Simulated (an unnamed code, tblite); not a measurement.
Series YX3: gap (eV) at several levels, gas phase, relaxed structures; the unnamed code, xTB through tblite. Core potentials for Y in the def2 sets, no spin–orbit coupling. The structures are stationary points that may keep the symmetry of their start.

```
     species    state         geometry  GFN1-xTB  GFN2-xTB  PBE-D4/def2-SVP  PBE-D4/def2-TZVP  r2SCAN-D4/def2-TZVP  PBE0-D4/def2-SVP
        YCl3  singlet  PBE-D4/def2-SVP      2.66      0.81             3.96              4.05                 4.78              6.11
YMe3 (C3H9Y)  singlet  PBE-D4/def2-SVP      1.96      0.92             2.73              2.76                 3.36              4.57
```

Task: Estimate the rows for YBr3 (singlet, r2SCAN-D4/def2-SVP geometry).

Result: 
| species | state | geometry | GFN1-xTB | GFN2-xTB | PBE-D4/def2-SVP | PBE-D4/def2-TZVP | r2SCAN-D4/def2-TZVP | PBE0-D4/def2-SVP |
| --- | --- | --- | --- | --- | --- | --- | --- | --- |
| YBr3 | singlet | r2SCAN-D4/def2-SVP | 2.33 | 0.51 | 3.46 | 3.53 | 4.18 | 5.47 |

Over the 3 species that have every level, the mean is 2.32 at GFN1-xTB, 0.75 at GFN2-xTB, 3.38 at PBE-D4/def2-SVP, 3.45 at PBE-D4/def2-TZVP, 4.11 at r2SCAN-D4/def2-TZVP, 5.38 at PBE0-D4/def2-SVP. Orbital gaps grow with the share of exact exchange and aren't one observable across functionals.

Cost: on Arm Neoverse V1 or Arm Neoverse V2, r2SCAN-D4/def2-SVP relaxation in the unnamed code (4 atoms), 17 s on 4 threads. The hosts were shared with other jobs. The unnamed code was a development build.
